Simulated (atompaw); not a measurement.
**PBEsol PAW (atompaw) dataset for titanium, scalar-relativistic all-electron reference.**

```json
{
 "Element": "Ti (Z = 22)",
 "Generator": "atompaw 4.2.0.5",
 "Type": "PAW",
 "Functional": "PBEsol",
 "Relativity": "scalar-relativistic",
 "Frozen core": "[Ne]",
 "Valence charge": "12",
 "Reference configuration": "3s2 3p6 3d2 4s2 4p0",
 "Partial waves": "3s (bound); 4s (bound); 3p (bound); 4p (bound, empty); 3d (bound); 3d channel at 0.4 Ry",
 "Local potential": "troulliermartins scheme with l = 3 at 0.5 Ry, radius 1.55 bohr",
 "Core correction": "smooth core density matched at 1.25 bohr",
 "Augmentation charge": "sinc compensation charge, radius 1.70 bohr; PAW radius 2.15 bohr; waves and projectors: bloechl"
}
```

All-electron outer shells of the reference configuration (PBEsol, scalar-relativistic, ld1.x):

| shell | level (eV) | outermost node (bohr) | outermost maximum (bohr) |
| --- | --- | --- | --- |
| 2s | -536.23 | 0.09 | 0.27 |
| 2p | -443.92 | – | 0.22 |
| 3s | -62.45 | 0.40 | 0.87 |
| 3p | -38.77 | 0.37 | 0.90 |
| 4s | -4.48 | 1.24 | 2.92 |
| 3d | -4.27 | – | 0.98 |
| 4p | -1.45 | 1.39 | 3.80 |

**Question.** Estimate the cutoffs (Ry, on a coarse ladder) from which the occupation-weighted sum of valence levels, in a spherical-Bessel basis at the reference potential, stays within 10 and 1 mRy of its value at 400 Ry.

**Answer.** 60 Ry and 90 Ry.

**Question.** What does a ghost test show?

**Answer.** No extra level below or beside the all-electron valence levels (s, p, d, f tested).

**Question.** Is the overlap operator S = 1 + Σ q|β⟩⟨β| positive definite (Bessel basis up to 400 Ry)?

**Answer.** Yes: its lowest eigenvalue is 0.38 (s channel).

Cost: the atompaw run behind this took 23 s on one thread (processor not recorded).
